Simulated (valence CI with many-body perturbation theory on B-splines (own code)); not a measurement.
# E1 transitions of Db XC

Computed by relativistic CI+MBPT: six valence electrons over a frozen Dirac-Fock core [Ne], radial functions for each j: 9 s, 9 p, 8 d, 6 f, 3 g, 1 h, with the one-electron correlation potential Σ1 (screened to all orders), the two-electron term Σ2, the three-electron term Σ3, Breit, model QED; selected single and double excitations, second order for the rest, scaled by the run's own slope (own B-spline code, finite nucleus).

No measured spectrum was set against this ion. As an estimate, large intervals hold to a few tenths of a per cent, small ones and those within an open d or f shell to about a per cent. Among the levels kept, up to 1500 cm⁻¹ of a level comes from second order outside the variational space, and about a tenth of that is noise between levels of different J, which matters for small intervals.

Lines 101 to 150 of 175 in falling wavelength, among levels below 2856.4 eV, chosen from the strongest by gf and those to the six lowest levels. Wavelengths and rates use the calculated energies. Electric multipoles are in the length gauge with retardation, E1 and E2 with the static RPA response of the core. Weak lines are less certain than strong ones. Lines between different terms over intervals too small for the method are left out, as are lines whose strength nearly cancels.

Levels are named by their leading jj configuration (3d3/2^4 stands for four electrons in 3d with j = 3/2), which in mixed levels can hold well under half, so a name can repeat and another be missing. Letters in brackets count levels of one name in rising energy.

```
λ vac (Å)                               Upper                           Lower   A (s⁻¹)  log gf  Branch %
    15.35      (3s^2 3p1/2^2 3d3/2 3d5/2) J=2  (3s^2 3p1/2^2 3p3/2 3d3/2) J=3  6.84e+10   -1.92       3.0
    15.25      (3s^2 3p1/2^2 3d3/2 3d5/2) J=4  (3s^2 3p1/2^2 3p3/2 3d3/2) J=3  2.27e+12   -0.15      97.9
    15.19      (3s^2 3p1/2^2 3d3/2 3d5/2) J=1  (3s^2 3p1/2^2 3p3/2 3d3/2) J=0  1.15e+12   -0.92      48.2
    15.17      (3s^2 3p1/2^2 3d3/2 3d5/2) J=1  (3s^2 3p1/2^2 3p3/2 3d3/2) J=1  1.06e+12   -0.96      44.3
    15.12      (3s^2 3p1/2^2 3p3/2 3d5/2) J=3      (3s^2 3p1/2^2 3p3/2^2) J=2  3.74e+12   -0.05     100.0
    15.09      (3s^2 3p1/2^2 3d3/2 3d5/2) J=2  (3s^2 3p1/2^2 3p3/2 3d3/2) J=2  8.29e+11   -0.85      36.3
    15.06          (3s^2 3p1/2^2 3d5/2^2) J=0  (3s^2 3p1/2^2 3p3/2 3d5/2) J=1  5.02e+12   -0.77     100.0
    14.99          (3s^2 3p1/2^2 3d5/2^2) J=4  (3s^2 3p1/2^2 3p3/2 3d5/2) J=4  1.15e+12   -0.46      27.4
    14.97          (3s^2 3p1/2^2 3d5/2^2) J=2  (3s^2 3p1/2^2 3p3/2 3d5/2) J=2  2.90e+12   -0.31      62.8
    14.91      (3s^2 3p1/2^2 3d3/2 3d5/2) J=1  (3s^2 3p1/2^2 3p3/2 3d3/2) J=2  1.39e+11   -1.86       5.8
    14.78      (3s^2 3p1/2^2 3p3/2 3d5/2) J=1      (3s^2 3p1/2^2 3p3/2^2) J=2  2.63e+11   -1.59      10.9
    10.17          (3s^2 3p1/2^2 3d5/2^2) J=4  (3s^2 3p1/2^2 3p3/2 3d3/2) J=3  5.20e+09   -3.14       0.1
    10.04          (3s^2 3p1/2^2 3d5/2^2) J=2  (3s^2 3p1/2^2 3p3/2 3d3/2) J=1  5.97e+09   -3.35       0.1
    10.03          (3s^2 3p1/2^2 3d5/2^2) J=2  (3s^2 3p1/2^2 3p3/2 3d3/2) J=3  1.41e+09   -3.97       0.0
    9.922          (3s^2 3p1/2^2 3d5/2^2) J=2  (3s^2 3p1/2^2 3p3/2 3d3/2) J=2  2.26e+09   -3.78       0.0
    9.721          (3s^2 3p1/2^2 3d5/2^2) J=0  (3s^2 3p1/2^2 3p3/2 3d3/2) J=1  3.51e+08   -5.30       0.0
    7.438            (3s^2 3p1/2 3p3/2^3) J=1  (3s^2 3p1/2^2 3p3/2 3d3/2) J=0  4.31e+09   -3.97       4.2
    7.435            (3s^2 3p1/2 3p3/2^3) J=1  (3s^2 3p1/2^2 3p3/2 3d3/2) J=1  8.09e+09   -3.70       8.0
    7.379            (3s^2 3p1/2 3p3/2^3) J=2  (3s^2 3p1/2^2 3p3/2 3d3/2) J=1  2.85e+10   -2.93      28.1
    7.376            (3s^2 3p1/2 3p3/2^3) J=2  (3s^2 3p1/2^2 3p3/2 3d3/2) J=3  8.09e+07   -5.48       0.1
    7.371            (3s^2 3p1/2 3p3/2^3) J=1  (3s^2 3p1/2^2 3p3/2 3d3/2) J=2  9.69e+06   -6.63       0.0
    7.316            (3s^2 3p1/2 3p3/2^3) J=2  (3s^2 3p1/2^2 3p3/2 3d3/2) J=2  2.41e+10   -3.01      23.8
    6.417      (3s 3p1/2^2 3p3/2^2 3d3/2) J=4  (3s^2 3p1/2^2 3p3/2 3d5/2) J=3  2.03e+11   -1.95       1.7
    6.349      (3s 3p1/2^2 3p3/2^2 3d3/2) J=3  (3s^2 3p1/2^2 3p3/2 3d5/2) J=2  8.11e+10   -2.46       0.7
    6.314  (3s 3p1/2^2 3p3/2^2 3d3/2) J=2 [b]  (3s^2 3p1/2^2 3p3/2 3d5/2) J=1  1.15e+11   -2.46       0.6
    5.289  (3s 3p1/2^2 3p3/2^2 3d3/2) J=2 [a]  (3s^2 3p1/2^2 3p3/2 3d3/2) J=1  5.15e+12   -0.97      67.0
    5.287  (3s 3p1/2^2 3p3/2^2 3d3/2) J=2 [a]  (3s^2 3p1/2^2 3p3/2 3d3/2) J=3  3.09e+10   -3.19       0.4
    5.278  (3s 3p1/2^2 3p3/2^2 3d3/2) J=1 [a]  (3s^2 3p1/2^2 3p3/2 3d3/2) J=0  6.02e+12   -1.12      56.8
    5.276  (3s 3p1/2^2 3p3/2^2 3d3/2) J=1 [a]  (3s^2 3p1/2^2 3p3/2 3d3/2) J=1  4.24e+12   -1.27      40.1
    5.256  (3s 3p1/2^2 3p3/2^2 3d3/2) J=2 [a]  (3s^2 3p1/2^2 3p3/2 3d3/2) J=2  2.41e+12   -1.30      31.3
    5.252      (3s 3p1/2^2 3p3/2^2 3d3/2) J=3  (3s^2 3p1/2^2 3p3/2 3d3/2) J=3  6.19e+11   -1.75       5.1
    5.244  (3s 3p1/2^2 3p3/2^2 3d3/2) J=1 [a]  (3s^2 3p1/2^2 3p3/2 3d3/2) J=2  1.93e+11   -2.62       1.8
    5.241  (3s^2 3p1/2 3p3/2^2 3d3/2) J=1 [a]      (3s^2 3p1/2^2 3p3/2^2) J=0  2.20e+12   -1.57      33.5
    5.240      (3s 3p1/2^2 3p3/2^2 3d3/2) J=4  (3s^2 3p1/2^2 3p3/2 3d3/2) J=3  1.17e+13   -0.36      97.5
    5.222      (3s 3p1/2^2 3p3/2^2 3d3/2) J=3  (3s^2 3p1/2^2 3p3/2 3d3/2) J=2  1.12e+13   -0.49      93.1
    5.207            (3s 3p1/2^2 3p3/2^3) J=2      (3s^2 3p1/2^2 3p3/2^2) J=2  1.83e+13   -0.43      99.6
    5.200  (3s 3p1/2^2 3p3/2^2 3d3/2) J=1 [b]  (3s^2 3p1/2^2 3p3/2 3d3/2) J=0  3.71e+11   -2.35       2.4
    5.199  (3s 3p1/2^2 3p3/2^2 3d3/2) J=1 [b]  (3s^2 3p1/2^2 3p3/2 3d3/2) J=1  7.00e+11   -2.07       4.5
    5.191      (3s^2 3p1/2 3p3/2 3d3/2^2) J=2  (3s^2 3p1/2^2 3p3/2 3d3/2) J=1  1.43e+12   -1.54      27.1
    5.189      (3s^2 3p1/2 3p3/2 3d3/2^2) J=2  (3s^2 3p1/2^2 3p3/2 3d3/2) J=3  3.58e+11   -2.14       6.8
    5.185  (3s^2 3p1/2 3p3/2^2 3d3/2) J=1 [b]      (3s^2 3p1/2^2 3p3/2^2) J=0  5.93e+12   -1.14      42.8
    5.172  (3s^2 3p1/2 3p3/2^2 3d3/2) J=1 [a]      (3s^2 3p1/2^2 3p3/2^2) J=2  4.27e+12   -1.29      65.1
    5.167  (3s 3p1/2^2 3p3/2^2 3d3/2) J=1 [b]  (3s^2 3p1/2^2 3p3/2 3d3/2) J=2  1.43e+13   -0.76      92.0
    5.165      (3s^2 3p1/2 3p3/2 3d3/2^2) J=1  (3s^2 3p1/2^2 3p3/2 3d3/2) J=0  1.71e+12   -1.69      22.1
    5.163      (3s^2 3p1/2 3p3/2 3d3/2^2) J=1  (3s^2 3p1/2^2 3p3/2 3d3/2) J=1  4.45e+11   -2.27       5.8
    5.159      (3s^2 3p1/2 3p3/2 3d3/2^2) J=2  (3s^2 3p1/2^2 3p3/2 3d3/2) J=2  3.36e+12   -1.17      63.6
    5.159      (3s 3p1/2^2 3p3/2^2 3d3/2) J=0  (3s^2 3p1/2^2 3p3/2 3d3/2) J=1  1.80e+13   -1.14      98.4
    5.158  (3s^2 3p1/2 3p3/2 3d3/2^2) J=3 [a]  (3s^2 3p1/2^2 3p3/2 3d3/2) J=3  1.13e+13   -0.50      69.7
    5.146  (3s^2 3p1/2 3p3/2^2 3d3/2) J=2 [a]      (3s^2 3p1/2^2 3p3/2^2) J=2  1.57e+11   -2.51      64.3
    5.132      (3s^2 3p1/2 3p3/2 3d3/2^2) J=1  (3s^2 3p1/2^2 3p3/2 3d3/2) J=2  5.40e+12   -1.19      69.9
```

**Question.** How does gf follow from A for the line at 5.189 Å?

**Answer.** gf = 1.4992 × (2J+1)_upper × A / σ², with σ = 19272497 cm⁻¹ and 2J+1 = 5: gf = 0.00723.

Cost: the calculation behind this took 5.5 min on one thread of Intel Xeon at 2.3 GHz. The host was shared with other jobs.
